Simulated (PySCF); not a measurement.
Screening by computed properties: pick the candidate that meets the target.

Each SMILES stands for a single optimised conformer of the isolated species, non-relativistic unless stated; the electronic structure was computed with PySCF and density fitting.

The conformers computed, where there is a choice (atom-mapped SMILES and torsion angles):
- `[CH:1]#[C:2][CH2:3][C:4](=[CH2:5])[CH2:6][CH:7]=[C:8]([F:9])[F:10]`: C2–C3–C4–C5 -112°, C3–C4–C6–C7 76°, C4–C6–C7–C8 -114°
- `[CH2:1]=[CH:2][CH2:3][Si@:4]1([CH3:5])[CH:6]=[CH:7][CH:8]=[C:9]1[F:10]`: C1–C2–C3–Si4 -104°, C2–C3–Si4–C5 61°
- `[CH3:1][C@@H:2]([F:3])/[CH:4]=[CH:5]\[C@H:6]([F:7])[CH2:8][SiH3:9]`: C1–C2–C4–C5 179°, C4–C5–C6–F7 -144°, C5–C6–C8–Si9 175°
- `[CH:1]#[C:2][SiH2:3][C@@H:4]([CH2:5][F:6])[CH:7]([Cl:8])[Cl:9]`: C2–Si3–C4–C5 -164°, Si3–C4–C5–F6 -45°, Si3–C4–C7–Cl8 -57°
- `[CH3:1][C:2]#[C:3][Si@@H:4]([CH2:5][Cl:6])[C@H:7]([F:8])[Cl:9]`: C3–Si4–C5–Cl6 -65°, C3–Si4–C7–F8 -173°
- `[CH:1]#[C:2][CH2:3][C:4](=[CH2:5])/[CH:6]=[C:7](/[F:8])[CH2:9][F:10]`: C2–C3–C4–C5 -111°, C3–C4–C6–C7 8°, C6–C7–C9–F10 63°
- `[CH3:1][C:2]#[C:3][C@@H:4]([CH3:5])[Si@H:6]([F:7])[C:8]#[C:9][CH3:10]`: C3–C4–Si6–F7 180°

(1) Wanted: HOMO energy above -7 eV (PBE0/pcSseg-1) and dipole moment below 2 D (PBE0/pcSseg-1), at GFN2-xTB geometries. Which candidate meets both?
A. `C#CCC(=C)CC=C(F)F`
B. `C#C[SiH2][C@@H](CF)C(Cl)Cl`
C. `C=CC[Si@]1(C)C=CC=C1F`
D. `C([SiH3])[C@@H](F)/C=C\[C@@H](C)F`

(2) Wanted: smallest rotational constant below 0.42 GHz (GFN2-xTB) and HOMO–LUMO gap above 7.4 eV (PBE0/pcSseg-1), at GFN2-xTB geometries. Which candidate meets both?
A. `C#CCC(=C)/C=C(/F)CF`
B. `C#CCC(=C)CC=C(F)F`
C. `C([Si@H]([C@H](C)C#CC)F)#CC`
D. `CC#C[Si@@H](CCl)[C@H](F)Cl`

Results:

(1) C. Computed values:
```
                          species  HOMO energy  dipole moment
       C#C[SiH2][C@@H](CF)C(Cl)Cl     -8.46 eV         1.66 D
C([SiH3])[C@@H](F)/C=C\[C@@H](C)F     -7.82 eV         2.29 D
                C#CCC(=C)CC=C(F)F     -7.42 eV         1.51 D
            C=CC[Si@]1(C)C=CC=C1F     -6.43 eV         1.34 D
```

(2) D. Computed values:
```
                    species  smallest rotational constant  HOMO–LUMO gap
 CC#C[Si@@H](CCl)[C@H](F)Cl                     0.394 GHz        7.52 eV
C([Si@H]([C@H](C)C#CC)F)#CC                     0.454 GHz        6.82 eV
          C#CCC(=C)CC=C(F)F                     0.635 GHz        7.25 eV
        C#CCC(=C)/C=C(/F)CF                     0.826 GHz        5.67 eV
```

Cost: 7 timed runs behind this (PBE0/pcSseg-1 NMR shielding; inputs of 16 to 21 atoms) took 41 s to 1.9 min of wall time each (median 73 s), on one thread of Arm Neoverse N1 or Arm Neoverse V1. The hosts were shared, so the times are rough.
